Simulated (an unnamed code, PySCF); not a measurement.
O₂S, triplet, at a GFN2-xTB geometry (a higher spin typed on purpose: for a closed-shell molecule this is an excited state). Base run: CASSCF(2,4)/def2-SVP (PySCF).

Here is a job for PySCF.
```python
from pyscf import gto, scf, mcscf
import numpy

mol = gto.Mole()
mol.atom = '''
    O    -1.271535    0.423255   -0.005644
    S    -0.014197   -0.373744    0.018905
    O     1.299930    0.324234   -0.032166
'''
mol.basis = 'def2-svp'
mol.charge = 0
mol.spin = 2
mol.verbose = 4
mol.build()

mf = scf.ROHF(mol)
mf.kernel()
mc = mcscf.CASSCF(mf, 4, 2)
mc.fix_spin_(ss=2.0)
mc.kernel()
occ = numpy.linalg.eigvalsh(mc.fcisolver.make_rdm1(mc.ci, mc.ncas, mc.nelecas))[::-1]
ss = mc.fcisolver.spin_square(mc.ci, mc.ncas, mc.nelecas)[0]
print('natural occupations', occ.round(4), ' <S^2>', round(ss, 4))
```

Programs used: unnamed code, PySCF; a row that names a program was run with it.

Each row names what was changed in the base input (with any setting that the change needs).

```csv
change,ΔE vs base (mEh),natural occupations,<S^2> of the state,outcome
base,0.000,1.00 1.00 0.00 0.00,2.00,converged
fix_spin_ = off,0.000,1.00 1.00 0.00 0.00,2.00,converged
"code = unnamed; correction = SC-NEVPT2, all electrons",-497.4,-,-,converged
orbitals = fixed (CASCI),0.000,1.00 1.00 0.00 0.00,2.00,converged
"active space = 6 electrons, 8 orbitals",?,?,2.00,converged
"active space = 4 electrons, 4 orbitals",-40.302,1.98 1.00 1.00 0.02,2.00,converged
"active space = 8 electrons, 9 orbitals",-,-,-,not converged
orbitals = fixed (CASCI); correction = SC-NEVPT2,?,1.00 1.00 0.00 0.00,2.00,converged
state_average = 2 states,2.977,-,-,converged
"active space = 6 electrons, 7 orbitals",-86.953,1.97 1.97 1.01 1.00 0.04 0.01 0.00,2.00,converged
"active space = 10 electrons, 9 orbitals",-,-,-,not converged
```

**Question.** Complete the blanks.

**Answer.** 
- active space = 6 electrons, 8 orbitals, ΔE vs base (mEh): -85.674 (above the 6-electron, 7-orbital row, so this run ended in a higher local minimum: with its best orbitals the larger space cannot lie higher; the occupations below belong to this same solution)
- active space = 6 electrons, 8 orbitals, natural occupations: 1.95 1.93 1.03 1.03 0.03 0.01 0.01 0.01
- orbitals = fixed (CASCI); correction = SC-NEVPT2, ΔE vs base (mEh): -531.8

Active orbitals are taken around the Fermi level unless the row says otherwise; CASSCF can end in different local minima, and two programs can end on different orbitals. State-averaged rows give the lowest state.

Open shells are given as the SCF converged; they aren't shown to be the lowest states, and a large step between rows can be another state.

The unnamed code warned in this series: other orbitals give a lower active-space energy.
